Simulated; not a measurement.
Values are calculated unless marked as measured or tabulated.
Species: Sb3+. Configuration: [Kr] 4d10 5s2 (the NIST ground configuration). Code: a radial shooting solver on a logarithmic mesh with Libxc functionals. Model: scalar-relativistic Kohn-Sham, LDA (Slater exchange, Perdew-Wang correlation), spin-unpolarised, spherical densities, finite nucleus; Fermi nuclear charge, rms radius 4.6802 fm.

Unscreened Slater integrals over Kohn-Sham orbitals (cm^-1). Empty in this configuration: 5p.

F0(5s,5s): 98084
F0(5s,4d): 118930
G2(5s,4d): 16540
F0(5s,4p): 121920
G1(5s,4p): 8791.1
F0(5s,4s): 122960
G0(5s,4s): 5988.2
F0(5s,5p): 90266
G1(5s,5p): 60311
F0(4d,4d): 194300
F2(4d,4d): 97720
F4(4d,4d): 64484
F0(4d,4p): 210640
F2(4d,4p): 106030
G1(4d,4p): 134760
G3(4d,4p): 83042
F0(4d,4s): 216820
G2(4d,4s): 101720
F0(4d,5p): 104570
F2(4d,5p): 30473
G1(4d,5p): 10525
G3(4d,5p): 9556.5
F0(4p,4p): 231780
F2(4p,4p): 121390
F0(4p,4s): 240050
G1(4p,4s): 163030
F0(4p,5p): 106700
F2(4p,5p): 25460
G0(4p,5p): 5132.1
G2(4p,5p): 6565.6
F0(4s,4s): 249410
F0(4s,5p): 107470
G1(4s,5p): 6927.2
F0(5p,5p): 84410
F2(5p,5p): 46038

The calculation behind this needed 0.12 s (wall time) on one thread (processor not recorded).
